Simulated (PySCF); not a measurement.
Input for PySCF:
```python
from pyscf import gto, scf

mol = gto.Mole()
mol.atom = '''
    O    -0.049532    1.109915   -0.066432
    H    -0.993339    1.375780    0.070648
    Cl    0.050255   -0.690195   -0.010689
    H     0.535256    1.478225    0.642523
'''
mol.basis = 'aug-cc-pvdz'
mol.charge = 1
mol.spin = 0
mol.verbose = 4
mol.build()

mf = scf.RHF(mol)
mf.kernel()
```

Question: Predict the HOMO energy from HF/aug-cc-pVDZ (PySCF).

Answer: -20.33 eV

Question: Give the nuclear repulsion energy at the level HF/aug-cc-pVDZ.

Answer: 56.5433 Eh

Question: Estimate the total energy that HF/aug-cc-pVDZ returns for this input.

Answer: -535.141926 Ha

Question: What is the computed number of basis functions (HF/aug-cc-pVDZ)?

Answer: 68

Question: Estimate the Mulliken (on the basis functions themselves) charges in atom order that HF/aug-cc-pVDZ returns for this input.

Answer: O1 -0.45, H2 0.37, Cl3 0.71, H4 0.37
